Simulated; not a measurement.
Computed with an electronic-structure code on PBE0-D4/def2-TZVP structures; ΔE is electronic, products minus reactants. CCSD(T)/CBS is the MP2 limit (def2-TZVPP, def2-QZVPP) plus CCSD(T) − MP2 in def2-TZVPP, frozen cores. Functionals use def2-TZVPP. B3LYP here is the variant with VWN-RPA as its local correlation; programs differ in this. Elements past krypton have def2 core potentials. For I, Sn outer-core shells are correlated without core-valence functions, which leaves a few kJ/mol of doubt a bond. Each species was taken in one conformer, which may not be the lowest.

Consider the formal exchange of groups at the Sn–Al bond: `[CH3][AlH][SnH2][SiH3]` + HI → `[SiH3][SnH3]` + `[CH3][AlH][I]`.

`[CH3][AlH][SnH2][SiH3]`:

```xyz
13

C     2.328   -0.792   -0.511
Al    1.516    0.981   -0.563
Sn   -1.043    1.334    0.086
Si   -2.225   -0.851    0.731
H     3.195   -0.793    0.159
H     1.645   -1.578   -0.185
H     2.708   -1.063   -1.503
H     2.394    2.234   -1.003
H    -1.938    2.038   -1.198
H    -1.222    2.419    1.404
H    -2.167   -1.817   -0.401
H    -3.653   -0.639    1.089
H    -1.539   -1.475    1.896
```

HI:

Z-matrix (Å, degrees):
```
I
H 1 1.610
```

`[SiH3][SnH3]`:

```xyz
8

Si   -1.257    0.079   -0.379
Sn    1.190   -0.075    0.359
H    -2.151   -0.383    0.715
H    -1.487   -0.772   -1.576
H    -1.602    1.484   -0.718
H     1.472    0.908    1.726
H     2.233    0.441   -0.891
H     1.601   -1.682    0.765
```

`[CH3][AlH][I]`:

Cartesian coordinates in Å:
```
C -0.087 0.696 0.672
Al 0.145 -0.833 -0.499
I -0.256 -0.579 -2.936
H -0.837 0.478 1.439
H -0.395 1.594 0.135
H 0.847 0.915 1.201
H 0.583 -2.271 -0.011
```

```csv
level,ΔE (kJ/mol),difference from CCSD(T)/CBS
r2SCAN-D4,-116.1,-2.5
ωB97X-V,-117.1,-3.5
PBE,-106.2,7.4
B3LYP,-114.0,-0.4
HF/def2-TZVPP,-133.2,-19.6
MP2/def2-TZVPP,-119.7,-6.1
CCSD/def2-TZVPP,-114.3,-0.7
CCSD(T)/def2-TZVPP,-112.9,0.7
MP2/def2-QZVPP,-120.1,-6.5
MP2/CBS(def2),-120.4,-6.8
CCSD(T)/CBS,-113.6,0
```

Largest T1 diagnostic among the species: 0.013.

From PBE to PBE0 (25 % exact exchange), in def2-TZVPP and without D4, ΔE moves by −6.3 kJ/mol. In def2-TZVPP, CCSD(T) changes the Hartree–Fock value by +20.3 kJ/mol (the triples alone add +1.4 kJ/mol) and MP2 changes it by +13.5 kJ/mol.

CCSD(T)/CBS has its own doubt, a few kJ/mol and more with outer-core shells, so smaller differences from it don't rank the levels.

Wall times of runs on species here (2 to 13 atoms): CCSD(T)/def2-QZVPP single point, 2.6 s on 2 threads; PBE0-D4/def2-TZVPP single point (4 runs), 0.35 to 4.6 s each on 2 to 4 threads; wB97X-V/def2-TZVPP single point (4 runs), 0.9 to 13 s each on 2 to 4 threads; PBE0-D4/def2-TZVP relaxation (4 runs), 2 to 47 s each on 2 to 4 threads; CCSD(T)/def2-TZVPP single point (4 runs), 0.8 s to 5.9 min each on 2 to 4 threads; PBE0-D4/def2-TZVP vibrational analysis (3 runs), 3.6 s to 2.1 min each on 2 threads. The processor was Arm Neoverse V1 (where recorded). Some hosts were shared, and the program was a development build.
